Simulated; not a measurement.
Reactions of `SB(S)Br`.

Program: an electronic-structure code. Geometries: PBE0-D4/def2-TZVP. ΔE: electronic, gas phase. CBS: MP2 limit from def2 TZ/QZ plus the TZ coupled-cluster correction, frozen cores. This one scheme is used for every species, atoms too. No spin–orbit coupling; open shells (•) take unrestricted orbitals. Spin–orbit coupling would lower the free atoms: a little for B, S; clearly for Br. Bonds to Br are less sure, by a few kJ/mol each and by 10 to 20 or more in all where they break to atoms, as the def2 sets lack core-valence functions. Scalar relativity is left out up to krypton. One conformer a species, not always the lowest.

Problem. Order these by ΔE at CCSD(T)/CBS, lowest first. (Best estimate.)
A. `SB(S)Br` + CH₄ → `CB(S)Br` + H₂S
B. `SB(S)Br` + CH₃OH → `COB(S)S` + HBr
C. `SB(S)Br` → B• + Br• + 2 H• + 2 S•
D. `SB(S)Br` → `S[B]S`• + Br•
E. `SB(S)Br` + HCl → `SB(S)Cl` + HBr
F. `SB(S)Br` + H₂ → `SBS` + HBr
G. `SB(S)Br` + NH₃ → `NB(S)S` + HBr

Solution. B (-10.8 kcal/mol), G (-4.8 kcal/mol), E (-0.8 kcal/mol), F (+11.2 kcal/mol), A (+14.6 kcal/mol), D (+107.0 kcal/mol), C (+458.9 kcal/mol).

Largest T1 diagnostic: 0.017, for `S[B]S`•.

Wall-clock times of runs on species here: PBE0-D4/def2-TZVP vibrational analysis (13 runs), 0.15 s to 2.3 min each. They ran on 2 to 4 threads of AMD EPYC 7R13 or Arm Neoverse V1 (where recorded), plus one NVIDIA H100 GPU for one of the runs. Some shared hosts and GPUs; development build.
